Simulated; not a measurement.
Consider the redistribution: `C[SiH](F)O[SiH2]O` + `[F][InH][I]` → `O[SiH2]O[SiH2]F` + `[CH3][In]([F])[I]`.

Calculated with an electronic-structure code (gas phase, PBE0-D4/def2-TZVP geometries, no zero-point term in ΔE). CBS: MP2 limit from def2 TZ/QZ plus the TZ coupled-cluster correction, frozen cores. def2 core potentials past Kr. For I, In outer-core shells are correlated without core-valence functions, which leaves a few kJ/mol of doubt a bond. Each species was taken in one conformer, which may not be the lowest.

| level | ΔE (kJ/mol) |
| --- | --- |
| CCSD(T)/def2-TZVPP | 18.1 |
| HF/def2-QZVPP | 22.3 |
| MP2/def2-QZVPP | 12.0 |
| HF/CBS(def2) | 22.2 |

Q: What does CCSD(T)/CBS give? (Best estimate.)

A: the program gave: +17.8 kJ/mol. The listed levels differ from it by 0.3, 4.5, -5.8, 4.4 kJ/mol.

Largest T1 diagnostic among the species: 0.014.

In def2-TZVPP, CCSD(T) changes the Hartree–Fock value by −4.9 kJ/mol (the triples alone add −0.9 kJ/mol) and MP2 changes it by −10.5 kJ/mol. The D4 term adds +5.6 kJ/mol with B3LYP and +3.1 kJ/mol with PBE0; it sums over pairs of atoms, weighted by their polarisabilities, and B3LYP, whose exchange is more repulsive, gets the larger term.

B3LYP here is the variant with VWN-RPA as its local correlation; programs differ in this.

CCSD(T)/CBS has its own doubt, a few kJ/mol and more with outer-core shells, so smaller differences from it don't rank the levels.

Wall times of runs on species here (4 to 13 atoms): PBE0-D4/def2-TZVPP single point (4 runs), 2.7 to 3.4 s each on 2 to 4 threads, plus one NVIDIA H100 GPU for one of the runs; PBE0-D4/def2-TZVP vibrational analysis (3 runs), 37 s to 2 min each on 2 to 4 threads. They ran on AMD EPYC 7R13 or Arm Neoverse V1 (where recorded). Some hosts and some GPUs were shared, and the program was a development build.
